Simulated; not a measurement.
Reaction (ligand exchange at a B–Cl bond): `NB(O)Cl` + `NCF` → `NB(O)NCF` + HCl

Program: an electronic-structure code. Geometries: PBE0-D4/def2-TZVP. ΔE: electronic, gas phase. CCSD(T)/CBS is the MP2 limit (def2-TZVPP, def2-QZVPP) plus CCSD(T) − MP2 in def2-TZVPP, frozen cores. This one scheme is used for every species. Functionals use def2-TZVPP. B3LYP here is the variant with VWN-RPA as its local correlation; programs differ in this. HSE06 is defined as in plane-wave codes. Each species was taken in one conformer, which may not be the lowest.

```json
{"level": "PBE-D4", "ΔE (kJ/mol)": "20.5", "difference from CCSD(T)/CBS": "6.0"}
{"level": "revPBE-D4", "ΔE (kJ/mol)": "19.6", "difference from CCSD(T)/CBS": "5.1"}
{"level": "BLYP-D4", "ΔE (kJ/mol)": "16.5", "difference from CCSD(T)/CBS": "2.0"}
{"level": "B3LYP-D4", "ΔE (kJ/mol)": "15.6", "difference from CCSD(T)/CBS": "1.1"}
{"level": "r2SCAN0-D4", "ΔE (kJ/mol)": "18.5", "difference from CCSD(T)/CBS": "4.0"}
{"level": "HSE06-D4", "ΔE (kJ/mol)": "19.4", "difference from CCSD(T)/CBS": "4.9"}
{"level": "ωB97M-V", "ΔE (kJ/mol)": "16.6", "difference from CCSD(T)/CBS": "2.1"}
{"level": "B2PLYP", "ΔE (kJ/mol)": "18.5", "difference from CCSD(T)/CBS": "4.0"}
{"level": "HSE06", "ΔE (kJ/mol)": "22.0", "difference from CCSD(T)/CBS": "7.5"}
{"level": "LC-ωPBE", "ΔE (kJ/mol)": "19.1", "difference from CCSD(T)/CBS": "4.6"}
{"level": "HF/def2-SVP", "ΔE (kJ/mol)": "21.3", "difference from CCSD(T)/CBS": "6.8"}
{"level": "CCSD/def2-SVP", "ΔE (kJ/mol)": "15.5", "difference from CCSD(T)/CBS": "1.0"}
{"level": "MP2/def2-TZVPP", "ΔE (kJ/mol)": "16.5", "difference from CCSD(T)/CBS": "2.0"}
{"level": "SCS-MP2/def2-TZVPP", "ΔE (kJ/mol)": "16.3", "difference from CCSD(T)/CBS": "1.8"}
{"level": "SCS-MP2/def2-QZVPP", "ΔE (kJ/mol)": "17.0", "difference from CCSD(T)/CBS": "2.5"}
{"level": "CCSD/CBS(def2)", "ΔE (kJ/mol)": "14.2", "difference from CCSD(T)/CBS": "-0.3"}
{"level": "CCSD(T)/CBS", "ΔE (kJ/mol)": "14.5", "difference from CCSD(T)/CBS": "0"}
```

Largest T1 diagnostic among the species: 0.011.

In def2-TZVPP, CCSD(T) changes the Hartree–Fock value by −7.2 kJ/mol (the triples alone add +0.3 kJ/mol) and MP2 changes it by −3.6 kJ/mol. Leaving LDA and LC-ωPBE aside and taking each functional with its dispersion term where it has one, the values, not all of them listed here, spread over 7.5 kJ/mol, from CAM-B3LYP-D4 to PBE-D4. LDA lies −11.5 kJ/mol from PBE without D4. The D4 term adds −4.5 kJ/mol with B3LYP and −2.8 kJ/mol with PBE0; it sums over pairs of atoms, weighted by their polarisabilities, and B3LYP, whose exchange is more repulsive, gets the larger term.

CCSD(T)/CBS has its own doubt, a few kJ/mol and more with outer-core shells, so smaller differences from it don't rank the levels.

Wall-clock times of runs on species here (2 to 12 atoms): CCSD(T)/def2-QZVPP single point, 0.95 s on 2 threads; CCSD(T)/def2-SVP single point (4 runs), 0.1 to 4 s each on 2 to 4 threads; PBE0-D4/def2-TZVPP single point (4 runs), 0.2 to 2 s each on 2 to 4 threads; r2SCAN0-D4/def2-TZVPP single point (4 runs), 0.55 to 3.2 s each on 2 to 4 threads; PBE0-D4/def2-TZVP relaxation (4 runs), 0.65 to 26 s each on 2 to 4 threads; PBE0-D4/def2-TZVP vibrational analysis (4 runs), 1.5 s to 1.8 min each on 2 to 4 threads. They ran on Arm Neoverse V2 or Intel Xeon 6975P-C (where recorded). Some hosts were shared, and the program was a development build.
